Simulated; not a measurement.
Final energies of [TeCl]+ (Cl[Te+]) in kcal/mol relative to the state "triplet", each level at its own relaxed geometry (unnamed code in def2-TZVP with def2 ECPs; correlated levels with the program's default frozen cores; open shells unrestricted; singlets unrestricted at PBE, unrestricted at r2SCAN, unrestricted at B3LYP (VWN5), unrestricted at PBE0, unrestricted at CCSD(T)). A few starts can't show that the lowest structure is among them.

A dagger marks a broken-symmetry M_S = 0 solution, which mixes the singlet with higher spin states; where it is the zero, the whole column rests on it.

The multiplicity alone is fixed; the levels may sit in different spatial states of the open shells.

CCSD(T) started from a stationary point reached with PBE0/def2-TZVP with def2 ECPs, and so inherits that basin.

The structure taken as zero, at frozen-core CCSD(T)/def2-TZVP with def2 ECPs:

```xyz
2

Te    -0.6346    -0.6842    -0.6156
Cl     0.6346     0.6842     0.6156
```
Charge +1, spin multiplicity 3.

```tsv
state	ends at CCSD(T) as	PBE	r2SCAN	B3LYP (VWN5)	PBE0	CCSD(T)
singlet	bonds of the start (C∞v)	6.3†	6.9†	5.8†	7.1†	7.4†
triplet	bonds of the start (C∞v)	0.0	0.0	0.0	0.0	0.0
```

Frozen orbitals beyond the core potentials: 9. Spin–orbit coupling is left out, which matters for heavy atoms.
singlet at CCSD(T): With <S²> = 1.03 for the reference, this M_S = 0 solution mixes singlet and triplet and is not a pure singlet.
